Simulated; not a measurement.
A set of 12 reactions (redistribution), with CCSD(T)/CBS values in kJ/mol:

```json
{"reaction": "`C=[C](C)[AlH2]` + `B[SiH]([SiH3])O[SiH3]` → `[AlH2][SiH]([SiH3])O[SiH3]` + `BC(=C)C`", "ΔE": "-36.6"}
{"reaction": "`ClBB[SeH]` + `Cl[SiH]1C[SiH2]1` → `ClB[SiH]1C[SiH2]1` + `ClB[SeH]`", "ΔE": "-6.2"}
{"reaction": "`O=C[BH][GeH3]` + `CB(C)N` → `N[BH][GeH3]` + `CB(C)C=O`", "ΔE": "-16.3"}
{"reaction": "`[SiH3]B[SiH2]Cl` + `BS[CH2][GeH3]` → `BSCB[SiH3]` + `Cl[SiH2][GeH3]`", "ΔE": "-43.8"}
{"reaction": "`C[SiH2][SiH]1C=N1` + `BOCF` → `BOC[SiH2]C` + `F[SiH]1C=N1`", "ΔE": "-168.5"}
{"reaction": "`C[SiH](O)[SiH2]O` + `COB(S)O[SiH3]` → `CO[SiH](O)[SiH2]O` + `CB(S)O[SiH3]`", "ΔE": "20.1"}
{"reaction": "`[CH3][Zn][CH](F)S` + `F[SiH2][SiH2]Cl` → `[CH3][Zn][SiH2]Cl` + `F[SiH2]C(F)S`", "ΔE": "-40.7"}
{"reaction": "`N[C@@H](F)[Si@@H](O)F` + `CO[SiH2]S[SiH2]F` → `NC(F)[SiH2]O` + `CO[SiH2]S[SiH](F)F`", "ΔE": "7.9"}
{"reaction": "`C[S][Mg][SH]` + `ClB[TeH]` → `[SH][Mg][Cl]` + `CSB[TeH]`", "ΔE": "-91.7"}
{"reaction": "`O=C=[N][GeH3]` + `[CH3][Ge]([OH])([OH])[SiH3]` → `[CH3][Ge]([OH])([OH])[GeH3]` + `O=C=N[SiH3]`", "ΔE": "-58.3"}
{"reaction": "`N[SiH2]N` + `N=C[Si](N)(O)S` → `N=C[SiH](N)N` + `N[SiH](O)S`", "ΔE": "7.8"}
{"reaction": "`NB(Cl)Cl` + `CBCF` → `NB(Cl)CF` + `CBCl`", "ΔE": "-12.4"}
```

Computed with an electronic-structure code on PBE0-D4/def2-TZVP structures; ΔE is electronic, products minus reactants. CCSD(T)/CBS adds triple-zeta CCSD(T) − MP2 to the extrapolated MP2 energy (def2 sets, frozen cores). This one scheme is used for every species. DFT in def2-TZVPP. B3LYP here is the variant with VWN-RPA as its local correlation; programs differ in this. Elements past krypton have def2 core potentials. For Ge, Mg, Se, Te outer-core shells are correlated without core-valence functions, which leaves a few kJ/mol of doubt a bond. Scalar relativity is left out up to krypton. One conformer a species, not always the lowest.

Task: Give the mean, mean absolute and largest difference (level minus CCSD(T)/CBS, kJ/mol) for: PBE-D4, r2SCAN-D4, B3LYP-D4, ωB97M-V, B2PLYP, r2SCAN, HF/def2-TZVPP, MP2/def2-TZVPP, SCS-MP2/def2-TZVPP, CCSD/def2-TZVPP, HF/def2-QZVPP, SCS-MP2/def2-QZVPP, HF/CBS(def2), MP2/CBS(def2). (Best estimate.)

Result: Computed: 
```csv
level,mean,mean absolute,largest
PBE-D4,2.6,6.7,28.9
r2SCAN-D4,0.7,3.9,11.9
B3LYP-D4,0.0,2.0,7.7
ωB97M-V,-0.5,2.6,-6.9
B2PLYP,0.1,0.9,-2.9
r2SCAN,0.8,3.8,12.1
HF/def2-TZVPP,-0.8,5.8,25.4
MP2/def2-TZVPP,-0.4,1.6,-5.6
SCS-MP2/def2-TZVPP,0.2,1.3,-3.8
CCSD/def2-TZVPP,0.7,1.5,3.2
HF/def2-QZVPP,-1.2,6.2,26.7
SCS-MP2/def2-QZVPP,-0.5,1.8,-8.2
HF/CBS(def2),-1.2,6.3,26.8
MP2/CBS(def2),-1.6,2.3,-11.3
```

The largest T1 diagnostic in the set is 0.018, for `O=C[BH][GeH3]` (customary mark 0.02).

CCSD(T)/CBS is a level of theory with its own doubt, and the functionals carry their triple-zeta basis error, so these figures describe this set and don't rank the functionals.

Wall times of runs on species here (4 to 14 atoms): PBE-D4/def2-TZVPP single point (48 runs), 0.7 to 16 s each on 2 to 4 threads, plus one NVIDIA H100 GPU for 7 of the runs; B3LYP-D4/def2-TZVPP single point (48 runs), 1.1 to 13 s each on 2 to 4 threads, plus one NVIDIA H100 GPU for 7 of the runs; B97M-V/def2-TZVPP single point (29 runs), 2 to 16 s each on 2 to 4 threads; CCSD(T)/def2-QZVPP single point (4 runs), 11 to 22 s each on one NVIDIA H100 GPU, with 2 threads; PBE0-D4/def2-TZVP relaxation (48 runs), 5 s to 3.5 min each on 2 to 4 threads, plus one NVIDIA H100 GPU for 7 of the runs; PBE0-D4/def2-TZVP vibrational analysis (29 runs), 15 s to 5.2 min each on 2 to 4 threads. They ran on various AMD EPYC, Arm Neoverse and Intel Xeon processors (where recorded). Some hosts and some GPUs were shared, and the program was a development build.
